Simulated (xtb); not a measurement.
Cl6OSi2, charge -1, doublet, geometry from GFN2-xTB (a state made from the parent by changing its charge; the spin is typed, not shown lowest); GFN2-xTB with ALPB(water) (xtb).

This input is right and runs as meant.

The xtb input:
```
$ xtb mol.xyz --gfn 2 --chrg -1 --uhf 1 --alpb water --json

# file mol.xyz
9

Cl     2.22041104    -0.82455864    -1.75637947
Si     1.70166371     0.64662268    -0.15723942
Cl     2.14624419    -0.59876932     1.42168049
Cl     1.27138841     2.44754238     1.08927576
O      0.05184612     0.41925439    -0.44469902
Si    -1.34614187    -0.24917263    -0.17374730
Cl    -2.63108543     0.59108060    -1.48908314
Cl    -2.01087974     0.10192726     1.69759586
Cl    -1.31325931    -2.24183026    -0.48124211
```

It converges to -35.44084 Eh.

Edit:
```diff
-$ xtb mol.xyz --gfn 2 --chrg -1 --uhf 1 --alpb water --json
+$ xtb mol.xyz --gfn 2 --chrg -1 --uhf 1 --alpb water --solvent --json
```

Question: What does the program do after this edit?

Answer: An option is misspelt. The program ignores the option; the run is otherwise unchanged.

Edit:
```diff
-$ xtb mol.xyz --gfn 2 --chrg -1 --uhf 1 --alpb water --json
+$ xtb mol.xyz --gfn 3 --chrg -1 --uhf 1 --alpb water --json
```

Question: What does the program do after this edit?

Answer: --gfn 3 names no method. The program accepts it and gives the same energy as the correct input, -35.44084 Eh, so here the slip does no harm.

Edit:
```diff
 9
-
```

Question: What happens when this is run?

Answer: The XYZ file lacks its comment line. The program stops before any SCF cycle: `-1- Error: Atom number missmatch in xyz file`.

Edit:
```diff
-$ xtb mol.xyz --gfn 2 --chrg -1 --uhf 1 --alpb water --json
+$ xtb mol.xyz --gfn 2 --chrg -1 --uhf 2 --alpb water --json
```

Question: What happens when this is run?

Answer: --uhf was given the multiplicity, not the number of unpaired electrons. The program accepts it and gives the same energy as the correct input, -35.44084 Eh, so here the slip does no harm.

Edit:
```diff
-$ xtb mol.xyz --gfn 2 --chrg -1 --uhf 1 --alpb water --json
+$ xtb mol.xyz --gfn 2 --chrg -1 --uhf 1 --alpb aectone --json
```

Question: What does the program do after this edit?

Answer: The solvent name is misspelt. The program stops before any SCF cycle: `-1- solv_model_loadInternalParam: solvent: 'aectone' is not parametrized`.
